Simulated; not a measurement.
Gas-phase electronic energies from the program, PBE0-D4/def2-TZVP geometries. CBS: MP2 limit from def2 TZ/QZ plus the TZ coupled-cluster correction, frozen cores. Functionals use def2-TZVPP.

Reaction (redistribution): `C[Si](F)(Cl)C#N` + `C[SiH2]F` → `C[SiH](F)Cl` + `C[SiH](F)C#N`

`C[Si](F)(Cl)C#N`:

Cartesian coordinates in Å:
```
C 0.301 -1.081 -0.599
Si -0.266 0.177 0.607
F -1.767 -0.077 1.042
Cl 0.886 0.236 2.273
C -0.229 1.866 -0.137
N -0.179 2.899 -0.643
H -0.345 -1.076 -1.480
H 1.324 -0.868 -0.915
H 0.275 -2.076 -0.148
```

`C[SiH2]F`:

```xyz
8

C     0.353   -0.751   -0.531
Si   -0.331    0.635    0.493
F     0.175    2.036   -0.104
H     1.445   -0.742   -0.523
H     0.017   -1.712   -0.131
H     0.015   -0.677   -1.567
H    -1.815    0.654    0.464
H     0.141    0.558    1.898
```

`C[SiH](F)Cl`:

Cartesian coordinates in Å:
```
C -0.235 0.828 0.531
Si 0.123 -0.745 -0.360
F -1.084 -1.083 -1.345
Cl 1.811 -0.547 -1.498
H -1.150 0.730 1.121
H 0.587 1.080 1.204
H -0.364 1.649 -0.178
H 0.311 -1.913 0.524
```

`C[SiH](F)C#N`:

```xyz
9

C    -0.240    0.795    0.940
Si   -0.373   -0.205   -0.601
F    -0.402    0.732   -1.887
C     1.134   -1.272   -0.766
N     2.067   -1.944   -0.823
H    -1.114    1.441    1.053
H    -0.183    0.137    1.810
H     0.656    1.418    0.921
H    -1.545   -1.101   -0.647
```

| species | ωB97M-V energy (Eh) |
| --- | --- |
| `C[Si](F)(Cl)C#N` | -982.45441 |
| `C[SiH2]F` | -430.51204 |
| `C[SiH](F)Cl` | -890.17654 |
| `C[SiH](F)C#N` | -522.79311 |

(1) Work out ΔE.

(2) What do rigid-rotor, harmonic-oscillator terms from PBE0-D4/def2-TZVP frequencies (298.15 K, 1 bar) make of the CCSD(T)/CBS value? (An estimate is asked.)

Largest T1 diagnostic among the species: 0.012.

Answers

(1) ΔE = (-890.17654) + (-522.79311) − (-982.45441) − (-430.51204) = -0.00320 Eh = -0.09 eV. CCSD(T)/CBS gives -0.09 eV.

(2) The program gave: ΔZPE = +0.01 eV, ΔH = -0.08 eV, ΔS = 1 J/(mol·K), ΔG = -0.09 eV.

At CCSD(T), def2-SVP lies +0.03 eV from the extrapolated value and def2-TZVPP +0.01 eV. Leaving LDA and LC-ωPBE aside and taking each functional with its dispersion term where it has one, the values, not all of them listed here, spread over 0.03 eV, from B2PLYP to B97M-V. In def2-TZVPP, CCSD(T) changes the Hartree–Fock value by +0.04 eV (the triples alone add +0.01 eV) and MP2 changes it by +0.05 eV.

Wall-clock times of runs on species here (8 to 9 atoms): PBE0-D4/def2-TZVPP single point (4 runs), 2.1 to 5.5 s each on 2 threads; LC-wPBE/def2-TZVPP single point, 3.7 s on 2 threads; B97M-V/def2-TZVPP single point (4 runs), 5 to 12 s each on 2 threads; wB97M-V/def2-TZVPP single point (4 runs), 7 to 16 s each on 2 threads; CCSD(T)/def2-TZVPP single point (4 runs), 1.9 to 74 s each on 2 threads, plus one NVIDIA H100 GPU for 2 of the runs; PBE0-D4/def2-TZVP vibrational analysis (4 runs), 59 s to 3.3 min each on 2 threads, plus one NVIDIA H100 GPU for one of the runs. The processor was AMD EPYC 7R13 (where recorded). Some hosts and some GPUs were shared, so the times are rough. The program was a development build.
